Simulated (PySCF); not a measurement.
Compound: C6H11FS.
SMILES with atom numbers: `[CH2:1]=[C:2]([CH3:3])[S:4][C@H:5]([CH3:6])[CH2:7][F:8]` (hydrogens: H9, H10 on C1; H11, H12, H13 on C3; H14 on C5; H15, H16, H17 on C6; H18, H19 on C7)

Structure used (GFN2-xTB), in Å, numbered top down from 1:
```
atom  x, y, z in Å
C1    -1.5696   -0.7467   -1.1306
C2    -1.6126   -0.3081    0.1178
C3    -2.8741   -0.1940    0.9142
S4    -0.2186    0.2199    1.0819
C5     1.2475   -0.0526    0.0170
C6     2.4753   -0.1872    0.9037
C7     1.3741    1.1177   -0.9499
F8     2.3233    0.8386   -1.9040
H9    -2.4767   -1.0517   -1.6238
H10   -0.6719   -0.8342   -1.7142
H11   -3.7259   -0.5313    0.3303
H12   -3.0349    0.8396    1.2166
H13   -2.7995   -0.7945    1.8190
H14    1.0823   -0.9797   -0.5361
H15    3.3618   -0.2982    0.2826
H16    2.5906    0.6963    1.5287
H17    2.3842   -1.0580    1.5479
H18    0.4361    1.3100   -1.4804
H19    1.6988    2.0233   -0.4282
```

Method used: PBE0/pcSseg-1 in PySCF (dipole) on a GFN2-xTB geometry, gas phase.

Take the most abundant isotopes and a rigid rotor. The values belong to one conformer with, in the numbering `[CH2:1]=[C:2]([CH3:3])[S:4][C@H:5]([CH3:6])[CH2:7][F:8]`, C1–C2–S4–C5 -3°, C2–S4–C5–C6 -157°, S4–C5–C7–F8 -170°.

(1) Give the principal moments of inertia and the rotational constants in cm⁻¹.

(2) Classify the top.

(3) Is it planar, by Δ = Ic − Ia − Ib?

(4) List the rotational levels J(Ka,Kc) to J = 3 (MHz).

(5) Which types of transition are allowed, and where do some lines up to J = 2 fall?

(6) Estimate the classical rotational partition function at 25 K, 50 K and 298.15 K.

Results:

(1) Ia = 175.58, Ib = 515.75, Ic = 626.85 u·Å²; 505379 MHz·u·Å²/I gives 2878, 979.9 and 806.2 MHz, that is A = 0.09601, B = 0.03269, C = 0.02689 cm⁻¹.

(2) An asymmetric top: κ = (2 × 979.9 − 2878 − 806.2)/(2878 − 806.2) = -0.83.

(3) Not planar: Δ = Ic − Ia − Ib = -64.48 u·Å². For a rigid frame Δ = −2 Σ m c², so Σ m c² = 32.24 u·Å² lies off the ab plane: 11.56 from hydrogen and 20.68 from heavier atoms. The atom farthest from that plane is 1.57 Å away.

(4) Above 0(0,0):
J = 1: 1(0,1) 1786, 1(1,1) 3685, 1(1,0) 3858
J = 2: 2(0,2) 5347, 2(1,2) 7083, 2(1,1) 7604, 2(2,1) 13300, 2(2,0) 13311
J = 3: 3(0,3) 10660, 3(1,3) 12174, 3(1,2) 13216, 3(2,2) 18658, 3(2,1) 18715, 3(3,1) 28592, 3(3,0) 28592
Those of J = 1 are B + C, A + C and A + B.

(5) The dipole components are |μa| = 1.11 D, |μb| = 0.24 D, |μc| = 0.01 D. Intensities carry the squares of the components, which stand as 1.00 : 0.05 : 0.00 (a : b : c). Some of the stronger lines:

```json
{"type": "a", "branch": "Q", "J(Ka,Kc)": "2(1,1) ← 2(1,2)", "MHz": "521", "lower level (cm⁻¹)": "0.236"}
{"type": "b", "branch": "R", "J(Ka,Kc)": "2(0,2) ← 1(1,1)", "MHz": "1662", "lower level (cm⁻¹)": "0.123"}
{"type": "a", "branch": "R", "J(Ka,Kc)": "1(0,1) ← 0(0,0)", "MHz": "1786", "lower level (cm⁻¹)": "0.000"}
{"type": "b", "branch": "Q", "J(Ka,Kc)": "1(1,0) ← 1(0,1)", "MHz": "2072", "lower level (cm⁻¹)": "0.060"}
{"type": "b", "branch": "Q", "J(Ka,Kc)": "2(1,1) ← 2(0,2)", "MHz": "2257", "lower level (cm⁻¹)": "0.178"}
{"type": "a", "branch": "R", "J(Ka,Kc)": "2(1,2) ← 1(1,1)", "MHz": "3399", "lower level (cm⁻¹)": "0.123"}
{"type": "a", "branch": "R", "J(Ka,Kc)": "2(0,2) ← 1(0,1)", "MHz": "3561", "lower level (cm⁻¹)": "0.060"}
{"type": "b", "branch": "R", "J(Ka,Kc)": "1(1,1) ← 0(0,0)", "MHz": "3685", "lower level (cm⁻¹)": "0.000"}
{"type": "a", "branch": "R", "J(Ka,Kc)": "2(1,1) ← 1(1,0)", "MHz": "3746", "lower level (cm⁻¹)": "0.129"}
{"type": "b", "branch": "R", "J(Ka,Kc)": "2(1,2) ← 1(0,1)", "MHz": "5297", "lower level (cm⁻¹)": "0.060"}
{"type": "b", "branch": "Q", "J(Ka,Kc)": "2(2,0) ← 2(1,1)", "MHz": "5707", "lower level (cm⁻¹)": "0.254"}
{"type": "b", "branch": "Q", "J(Ka,Kc)": "2(2,1) ← 2(1,2)", "MHz": "6217", "lower level (cm⁻¹)": "0.236"}
{"type": "b", "branch": "R", "J(Ka,Kc)": "2(2,1) ← 1(1,0)", "MHz": "9441", "lower level (cm⁻¹)": "0.129"}
{"type": "b", "branch": "R", "J(Ka,Kc)": "2(2,0) ← 1(1,1)", "MHz": "9626", "lower level (cm⁻¹)": "0.123"}
```

(6) Point group C1, symmetry number σ = 1; q = (√π/σ)·√((kT/h)³/(ABC)), k/h = 20836.6 MHz/K: 14000 at 25 K, 39500 at 50 K, 576000 at 298.15 K.

Whether it is a minimum is left open (no frequencies). These are rigid-rotor constants of the computed structure; measured ground-state constants (B0) also hold zero-point vibration. A rigid rotor knows nothing of internal rotation, which can split or shift real lines.

Rough CPU time on one thread of a shared machine: about 26 s. This is the PBE0/pcSseg-1 job that gave the dipole, with the shieldings it also computed.

The PBE0/pcSseg-1 NMR shielding run behind this (19 atoms in its input) took 26 s on one thread (processor not recorded).
